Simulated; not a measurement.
Someone proposes this structure and relaxes it. [O2Si]− (intended: bonds O1–Si2, Si2–O3), every atom displaced at random, sigma 0.30 A.

```xyz
3

O      1.3775    -0.0546    -0.0875
Si     0.3524     0.4558     0.0947
O     -1.7299    -0.4013    -0.0072
```
Charge -1, spin multiplicity 2.

Calculation: r2SCAN0/def2-TZVPD, unrestricted.

After 7 energy evaluations the energy has fallen by 250.4 kcal/mol and the intended bonds are there. Against the start: Newly counted as bonds: Si2–O3 (2.25 → 1.54 Å). The end point (C2v): minimum.

Final geometry:
Bonds (Å): O1–Si2 1.543, Si2–O3 1.543; angles (°): O1–Si2–O3 138.3.

At the end point <S²> = 0.76. Bonds are judged by distance (1.2 times the sum of covalent radii, 1.32 for bridging hydrogen, 1.5 where pieces are held stiffly; atoms across a flat four-ring of two O, N, S or halogen bridges, and doubly bridged s-block atoms, are not joined).
